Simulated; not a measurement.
Reactions of `C[SiH](N)CN`.

Program: an electronic-structure code. Geometries: PBE0-D4/def2-TZVP. ΔE: electronic, gas phase. CCSD(T)/CBS adds triple-zeta CCSD(T) − MP2 to the extrapolated MP2 energy (def2 sets, frozen cores). Functionals use def2-TZVPP. def2 core potentials past Kr. For Br, Sn, Te outer-core shells are correlated without core-valence functions, which leaves a few kJ/mol of doubt a bond. Scalar relativity is left out up to krypton. Each species was taken in one conformer, which may not be the lowest.

```
                                                                   reaction  CCSD(T)/CBS(def2) (kJ/mol)
                           `C[SiH](N)CN` + H₂Te → `C[SiH](N)[TeH]` + CH₃NH₂                           ?
           `C[SiH](N)CN` + `[SiH3]C(Cl)Cl` → `C[SiH2]C(Cl)Cl` + `NC[SiH2]N`                          -2
                               `C[SiH](N)CN` + HBr → `C[SiH](N)Br` + CH₃NH₂                        -123
                               `C[SiH](N)CN` + `CCS` → `CCSCN` + `C[SiH2]N`                           ?
                         `C[SiH](N)CN` + `B[TeH]` → `NCB[TeH]` + `C[SiH2]N`                          -1
`C[SiH](N)CN` + `C[O][SnH]([SH])[Cl]` → `C[O][SnH]([Cl])[S]C` + `NC[SiH2]N`                          61
```

Fill in the missing values. (An estimate is asked.)

The program gave: `C[SiH](N)CN` + H₂Te → `C[SiH](N)[TeH]` + CH₃NH₂: -76.1 kJ/mol; `C[SiH](N)CN` + `CCS` → `CCSCN` + `C[SiH2]N`: +27.4 kJ/mol.

Largest T1 diagnostic: 0.015, for `B[TeH]`.

Wall-clock times of runs on species here: CCSD(T)/def2-TZVPP single point (16 runs), 0.75 s to 16 min each. They ran on 2 to 4 threads of various AMD EPYC, Arm Neoverse and Intel Xeon processors (where recorded), plus one NVIDIA H100 GPU for one of the runs. Some shared hosts and GPUs; development build.
